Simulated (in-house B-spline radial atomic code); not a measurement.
## RPBE excitations of At⁵⁺

Method: RPBE. Computed with an all-electron radial atomic-structure program (B-spline basis): linear response of the closed shell [Xe] 4f14 5d10 6s2 with the functional's adiabatic kernel; scalar-relativistic (spin-free one-electron X2C), finite nucleus, no spin-orbit coupling, no double excitations, S, P, D and F terms only; shells from n = 4 respond. Only terms of natural parity with L up to 3 were computed.

Spin-orbit coupling is strong here, so these LS terms don't match observed levels.

Command:
```bash
python run_td.py task.json out
```
Settings (radii: box in bohr, nucleus in fm):
```
Z                        85
electrons                80
configuration            [Xe] 4f14 5d10 6s2
hamiltonian              x2c
method                   rpbe,pbe
box_radius               16.35
rms_radius               5.53912
intervals                70
```

Run time, properties included: 2.5 s on 1 thread of Intel(R) Xeon(R) Platinum 8559C (Emerald Rapids), with other jobs on the host.

The lowest states, in the order of their Tamm-Dancoff energies; the method's threshold (minus the highest occupied level) is 68.59 eV. Labels give the largest channel, * marks a mixed state, and oscillator strengths are full-response dipole values. Semilocal kernels can invert the small singlet-triplet splittings of Rydberg terms. Energies in eV:

| state | full response | Tamm-Dancoff | oscillator strength |
| --- | --- | --- | --- |
| 6s → 6p 3P | 15.234 | 15.315 | - |
| 6s → 6p 1P | 18.639 | 19.141 | 1.68 |
| 6s → 6d 3D | 33.95 | 33.97 | - |
| 6s → 5f 3F | 34.69 | 34.76 | - |
| 6s → 6d 1D | 34.74 | 34.76 | - |
| 6s → 5f 1F | 35.97 | 35.99 | - |
| 6s → 7s 3S | ? | ? | - |
| 6s → 7s 1S | ? | ? | - |
| 5d → 6p 3P | 40.59 | 40.63 | - |
| 5d → 6p 3F | 40.89 | 40.91 | - |
| 5d → 6p 1F | 41.36 | 41.36 | - |
| 6s → 7p 3P | 42.24 | 42.25 | - |

(1) Where does 6s → 7s 1S lie?

(2) Where does 6s → 7s 3S lie?

(3) How large is the singlet-triplet splitting of 6s → 6p (P terms) in Tamm-Dancoff?

(4) What polarisabilities and dispersion coefficient does the method give?

## Answers

(1) At 37.06 eV in full response, 37.11 eV in Tamm-Dancoff.

(2) At 36.31 eV in full response, 36.31 eV in Tamm-Dancoff.

(3) 3.83 eV, from the unrounded values.

(4) Dipole 5.788 bohr³, quadrupole 11.19 bohr⁵, C6 28.95 hartree·bohr⁶ for two such species.
